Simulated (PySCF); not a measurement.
Two species compared at the same levels of theory.

First species: C₃H₈AlN.
Structure used (PBE0-D3(BJ)/def2-SVP), in Å, numbered top down from 1:
```
atom  x, y, z in Å
C1     2.255   -0.573   -0.043
C2     1.372    0.307    0.840
C3    -0.025    0.283    0.443
N4    -1.126    0.250    0.110
Al5   -3.070    0.184   -0.484
H6     3.295   -0.512    0.304
H7     1.937   -1.624   -0.001
H8     2.220   -0.244   -1.091
H9     1.700    1.359    0.815
H10    1.416   -0.011    1.895
H11   -3.756    0.891    0.782
H12   -3.240   -1.405   -0.628
H13   -2.955    1.043   -1.835
```

Second species: B(CO)Me3, C4H9BO.
Cartesian coordinates in Å at the PBE0-D3(BJ)/def2-SVP level; atoms count from 1:
```
atom  x, y, z in Å
B1    -0.0030   -0.0060    0.1515
C2    -0.0101    0.0079    1.7129
O3    -0.0114    0.0200    2.8446
C4     1.5779    0.0032   -0.2711
H5     1.5970    0.0055   -1.3739
H6     2.1346   -0.8878    0.0608
H7     2.1259    0.8978    0.0647
C8    -0.7988    1.3544   -0.2915
H9    -0.8270    1.3458   -1.3943
H10   -0.2930    2.2842    0.0138
H11   -1.8422    1.3985    0.0586
C12   -0.7819   -1.3803   -0.2742
H13   -1.8312   -1.4209    0.0588
H14   -0.2784   -2.3013    0.0602
H15   -0.7912   -1.3974   -1.3770
```

Levels: wB97X-D/def2-SVPD for dipole moment, HOMO energy, LUMO energy, HOMO–LUMO gap, static isotropic polarisability and electronic spatial extent ⟨r²⟩ about the centre of nuclear charge; TDDFT wB97X-D/def2-SVPD for lowest singlet excitation; TDA wB97X-D/def2-SVPD for lowest triplet excitation (Tamm–Dancoff); PBE0-D3(BJ)/def2-SVP for rotational constant A and rotational constant C. Geometries: PBE0-D3(BJ)/def2-SVP. Each species is one conformer at its optimised geometry, gas phase, non-relativistic unless stated. Electronic properties by PySCF.

```csv
property,column X,column Y
dipole moment,8.79 D,1.16 D
HOMO energy,-9.00 eV,-10.20 eV
LUMO energy,0.83 eV,0.36 eV
HOMO–LUMO gap,9.83 eV,10.56 eV
lowest singlet excitation,5.94 eV,5.63 eV
lowest triplet excitation (Tamm–Dancoff),5.62 eV,5.25 eV
static isotropic polarisability,78.6 au,70.2 au
electronic spatial extent ⟨r²⟩ about the centre of nuclear charge,979 bohr²,662 bohr²
rotational constant A,16.472 GHz,3.895 GHz
rotational constant C,1.219 GHz,2.478 GHz
```

Task: Which column belongs to which species?

Result: Column X is the first species and column Y the second. The first has 13 atoms and 46 electrons, the second 15 and 46.

Task: How does each property change from the first species to the second?

Result: dipole moment -7.63 D; HOMO energy -1.20 eV; LUMO energy -0.47 eV; HOMO–LUMO gap +0.73 eV; lowest singlet excitation -0.31 eV; lowest triplet excitation (Tamm–Dancoff) -0.37 eV; static isotropic polarisability -8.4 au; electronic spatial extent ⟨r²⟩ about the centre of nuclear charge -317 bohr²; rotational constant A -12.577 GHz; rotational constant C +1.259 GHz.

On the first: The vertical singlet–triplet gap S1 − T1 is 0.32 eV (TDDFT singlet less Tamm–Dancoff triplet). In wavenumbers S1 is 47900 cm⁻¹ (1 eV = 8065.54 cm⁻¹).

On the second: The principal polarisabilities are 66.4, 66.4 and 77.7 au; their mean is the isotropic value. S1 lies 4.93 eV below the HOMO–LUMO gap.

Wall time of the runs with 13 to 15 atoms in the input: TDDFT wB97X-D/def2-SVPD (2 runs), 23 to 33 s each; PBE0-D3(BJ)/def2-SVP geometry optimisation (2 runs), 49 to 58 s each. They ran on one thread of Arm Neoverse V1 or Intel Xeon 6975P-C. Each time covers all that its run computed. The hosts were shared with other jobs.
